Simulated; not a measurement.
Calculated with an electronic-structure code (gas phase, PBE0-D4/def2-TZVP geometries, no zero-point term in ΔE). CCSD(T)/CBS adds triple-zeta CCSD(T) − MP2 to the extrapolated MP2 energy (def2 sets, frozen cores). This one scheme is used for every species. DFT in def2-TZVPP. def2 core potentials past Kr. For I outer-core shells are correlated without core-valence functions, which leaves a few kJ/mol of doubt a bond. Each species was taken in one conformer, which may not be the lowest.

`C#CCCF` + `[SiH3]CI` → `FC[SiH2]CI` + `C#CC`  (formal exchange of groups at a C–C bond)

Question: Is it downhill or uphill in electronic energy at CCSD(T)/CBS, and by how much? (An estimate is asked.)

Answer: The calculation gave: Downhill: ΔE = -3.8 kcal/mol.

Question: What do these levels give: PBE-D4, PBE0-D4, r2SCAN, CCSD/def2-TZVPP, HF/CBS(def2), CCSD/CBS(def2)? (Estimate.)

Answer: the program gave: PBE-D4 -5.0, PBE0-D4 -4.3, r2SCAN -4.4, CCSD/def2-TZVPP -2.9, HF/CBS(def2) -1.5, CCSD/CBS(def2) -3.6 kcal/mol.

Largest T1 diagnostic among the species: 0.011.

In def2-TZVPP, CCSD(T) changes the Hartree–Fock value by −1.6 kcal/mol (the triples alone add −0.2 kcal/mol) and MP2 changes it by −1.6 kcal/mol. The D4 term adds −0.8 kcal/mol with B3LYP and −0.5 kcal/mol with PBE0; it sums over pairs of atoms, weighted by their polarisabilities, and B3LYP, whose exchange is more repulsive, gets the larger term.

B3LYP here is the variant with VWN-RPA as its local correlation; programs differ in this.

Wall-clock times of runs on species here (7 to 11 atoms): PBE0-D4/def2-TZVPP single point (4 runs), 0.75 to 5.5 s each; PBE0-D4/def2-TZVP vibrational analysis (3 runs), 21 s to 1.8 min each. They ran on 2 to 4 threads of various AMD EPYC, Arm Neoverse and Intel Xeon processors (where recorded). Some hosts were shared, so the times are rough. The program was a development build.
